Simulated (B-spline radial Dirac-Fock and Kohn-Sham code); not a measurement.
# Cm: scattering cross sections and density moments

System: the free curium atom, configuration [Rn] 5f8 6d1 7s1 (an excited configuration).

Level of theory: Dirac-Fock densities; an atomic code on a B-spline grid.

| Item | Value |
| --- | --- |
| Sum of ⟨r⟩ | 58.59 bohr |
| Sum of ⟨r²⟩ | 100.3 bohr² |
| Sum of ⟨1/r⟩ | 850.83 per bohr |
| Langevin diamagnetic susceptibility | -79.4 × 10⁻⁶ cm³/mol |
| Lamb shielding (α²/3)Σ⟨1/r⟩ | 15100 ppm |

Coherent scattering is the Thomson cross section weighted by f₀², without anomalous dispersion; incoherent scattering is Klein-Nishina weighted by S. The Lamb formula is the non-relativistic shielding expression. Electron correlation is left out.

| hν (keV) | coherent (b) | incoherent (b) | incoherent per electron (b) |
| --- | --- | --- | --- |
| 1 | 5875 | 1.615 | 0.0168 |
| 2 | 5373 | 4.013 | 0.0418 |
| 8.0478 | 2839 | 15.11 | 0.157 |
| 17.4793 | 1380 | 25.19 | 0.262 |
| 20 | 1180 | 26.98 | 0.281 |
| 100 | 111.7 | 39.04 | 0.407 |
| 200 | 33.69 | 35.66 | 0.371 |
| 500 | 6.304 | 26.92 | 0.280 |

Incoherent scattering overtakes coherent scattering between 100 and 200 keV.

Values without a named source are computed, but for edge energies of neutral atoms, which are taken from tables.
